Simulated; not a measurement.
Results of a calculation; reference values are marked as such.
Task: Species: Hs10+. Configuration: [Rn] 5f12 (the NIST ground configuration). Level of theory: non-relativistic Kohn-Sham, TPSS, spin-polarised, spherical densities, point nucleus; open shells are filled with parallel spins first (spin-orbit coupling, left out, can overturn this in heavy ions); meta-GGA in the generalised Kohn-Sham scheme; relativity is left out, which matters for an element this heavy (a radial shooting solver on a logarithmic mesh with Libxc functionals). Some entries of the table are withheld. Estimate them.

| orbital | occ. | eigenvalue (hartree) | r(max) (bohr) |
|---|---|---|---|
| 1s down | 1 | -5158.735 | 0.009291 |
| 1s up | 1 | -5158.735 | 0.009291 |
| 2s up | 1 | -929.2547 | 0.05004 |
| 2s down | 1 | -929.2532 | 0.05004 |
| 2p up | 3 | -903.8264 | 0.03866 |
| 2p down | 3 | -903.8255 | 0.03866 |
| 3s up | 1 | -251.5204 | 0.1339 |
| 3s down | 1 | -251.4957 | 0.1339 |
| 3p up | 3 | -238.6693 | 0.1251 |
| 3p down | 3 | -238.6467 | 0.1251 |
| 3d up | 5 | -214.7336 | 0.09686 |
| 3d down | 5 | -214.7167 | 0.09686 |
| 4s up | 1 | -73.61072 | 0.2859 |
| 4s down | 1 | -73.60417 | 0.2859 |
| 4p up | 3 | -67.33889 | 0.2815 |
| 4p down | 3 | -67.33112 | 0.2815 |
| 4d up | 5 | -55.59032 | 0.2674 |
| 4d down | 5 | -55.57945 | 0.2674 |
| 4f up | 7 | -39.09224 | 0.2203 |
| 4f down | 7 | -39.07293 | 0.2203 |
| 5s up | 1 | -21.69680 | 0.5635 |
| 5s down | 1 | -21.63205 | 0.5633 |
| 5p up | 3 | -18.99790 | 0.5732 |
| 5p down | 3 | -18.93209 | 0.5729 |
| 5d up | 5 | -14.12018 | 0.5939 |
| 5d down | 5 | -14.05300 | 0.5936 |
| 5f up | 7 | (1) | 0.6391 |
| 5f down | 5 | (2) | 0.6388 |
| 6s up | 1 | -7.53093 | 1.122 |
| 6s down | 1 | -7.50385 | 1.124 |
| 6p up | 3 | -6.57846 | (3) |
| 6p down | 3 | -6.55594 | (4) |

Result: 
(1) 5f up eigenvalue (hartree): -7.94875
(2) 5f down eigenvalue (hartree): -7.88380
(3) 6p up r(max) (bohr): 1.182
(4) 6p down r(max) (bohr): 1.184

Run time: the calculation behind this needed 0.26 s of wall time on one thread (processor not recorded).
